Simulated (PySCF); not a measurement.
F$_{2}$Sn, triplet, at a GFN2-xTB geometry (such geometries of metal compounds can be far from the true shape) (the spin is typed, not shown lowest) (core potentials on Sn); PBE0/def2-SVP, IEF-PCM(water) in PySCF.

This input is right and runs as meant.

Here is a job for PySCF.
```python
from pyscf import gto, scf, dft, solvent

mol = gto.Mole()
mol.atom = '''
    Sn    0.030382   -0.018375    0.269998
    F     0.905456    1.809606   -0.741700
    F    -1.074247   -1.707523   -0.758288
'''
mol.basis = 'def2-svp'
mol.ecp = {'Sn': 'def2-svp'}
mol.charge = 0
mol.spin = 2
mol.verbose = 3
mol.build()

mf = dft.UKS(mol)
mf.xc = 'pbe0'
mf = mf.PCM()
mf.with_solvent.method = 'IEF-PCM'
mf.with_solvent.eps = 78.3553
mf.kernel()
```

It converges to -413.55875 Eh.

Edit:
```diff
 mf.xc = 'pbe0'
-mf = mf.PCM()
-mf.with_solvent.method = 'IEF-PCM'
-mf.with_solvent.eps = 78.3553
+mf.PCM()
 mf.kernel()
```

Q: Predict the outcome of the edited job.

A: mf.PCM() returns a new object, which wasn't kept. The run ends without an error, but with the wrong result: -413.54787 Eh against -413.55875 Eh for the correct input (6.83 kcal/mol).

Edit:
```diff
 mf.with_solvent.method = 'IEF-PCM'
-mf.with_solvent.eps = 78.3553
+mf.with_solvent.eps = 'water'
 mf.kernel()
```

Q: What happens when this is run?

A: Eps was given the solvent's name. The run stops with an error: `TypeError: unsupported operand type(s) for -: 'str' and 'float'`.
